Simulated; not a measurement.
Reactions of CH9GeNSi, SMILES `N[CH]([SiH3])[GeH3]`.

Gas-phase electronic energies from the program, PBE0-D4/def2-TZVP geometries. CCSD(T)/CBS is the MP2 limit (def2-TZVPP, def2-QZVPP) plus CCSD(T) − MP2 in def2-TZVPP, frozen cores. This one scheme is used for every species. Elements past krypton have def2 core potentials. For Ge, In, Se, Te outer-core shells are correlated without core-valence functions, which leaves a few kJ/mol of doubt a bond. Scalar relativity is left out up to krypton. One conformer a species, not always the lowest.

```
                                                                                           reaction  CCSD(T)/CBS(def2) (kJ/mol)
           `N[CH]([SiH3])[GeH3]` + `N[SiH2]C[SiH2]Cl` → `N[SiH2][CH2][GeH3]` + `NC([SiH3])[SiH2]Cl`                           5
                                          `N[CH]([SiH3])[GeH3]` + H–F → `F[CH]([SiH3])[GeH3]` + NH₃                          31
`N[CH]([SiH3])[GeH3]` + `[OH][In]([Cl])[O][SiH3]` → `[SiH3][O][In]([Cl])[O][SiH3]` + `N[CH2][GeH3]`                           ?
                        `N[CH]([SiH3])[GeH3]` + `[GeH3][SeH]` → `[SiH3][Se][GeH3]` + `N[CH2][GeH3]`                           ?
                                       `N[CH]([SiH3])[GeH3]` + `BOB` → `BOB[SiH3]` + `N[CH2][GeH3]`                          21
                     `N[CH]([SiH3])[GeH3]` + `CO[SiH](Cl)Cl` → `Cl[SiH](Cl)[GeH3]` + `COC(N)[SiH3]`                         148
                                       `N[CH]([SiH3])[GeH3]` + `BNC` → `B[N](C)[GeH3]` + `NC[SiH3]`                         -11
                                `N[CH]([SiH3])[GeH3]` + `NC(=O)S` → `O=C(S)[NH][GeH3]` + `NC[SiH3]`                         -38
                     `N[CH]([SiH3])[GeH3]` + `[SiH3][SiH2]S` → `[SiH3][SiH2][S][GeH3]` + `NC[SiH3]`                           ?
                                          `N[CH]([SiH3])[GeH3]` + H₂Te → `[GeH3][TeH]` + `NC[SiH3]`                         -76
```

**Question.** Fill in the missing values. (An estimate is asked.)

**Answer.** Computed: `N[CH]([SiH3])[GeH3]` + `[OH][In]([Cl])[O][SiH3]` → `[SiH3][O][In]([Cl])[O][SiH3]` + `N[CH2][GeH3]`: -104.6 kJ/mol; `N[CH]([SiH3])[GeH3]` + `[GeH3][SeH]` → `[SiH3][Se][GeH3]` + `N[CH2][GeH3]`: -72.2 kJ/mol; `N[CH]([SiH3])[GeH3]` + `[SiH3][SiH2]S` → `[SiH3][SiH2][S][GeH3]` + `NC[SiH3]`: -63.8 kJ/mol.

Largest T1 diagnostic: 0.015, for `NC(=O)S`.

Wall times of runs on species here (2 to 14 atoms): PBE0-D4/def2-TZVPP single point (26 runs), 0.15 to 18 s each on 2 to 4 threads; MP2/def2-QZVPP single point (22 runs), 4 to 45 s each on 2 to 4 threads, plus one NVIDIA H100 GPU for 2 of the runs; PBE0-D4/def2-TZVP relaxation (26 runs), 0.76 s to 3.7 min each on 2 to 4 threads, plus one NVIDIA H100 GPU for 2 of the runs; PBE0-D4/def2-TZVP vibrational analysis (18 runs), 1.2 s to 4.5 min each on 2 to 4 threads, plus one NVIDIA H100 GPU for one of the runs. They ran on various AMD EPYC, Arm Neoverse and Intel Xeon processors (where recorded). Some hosts and some GPUs were shared, and the program was a development build.
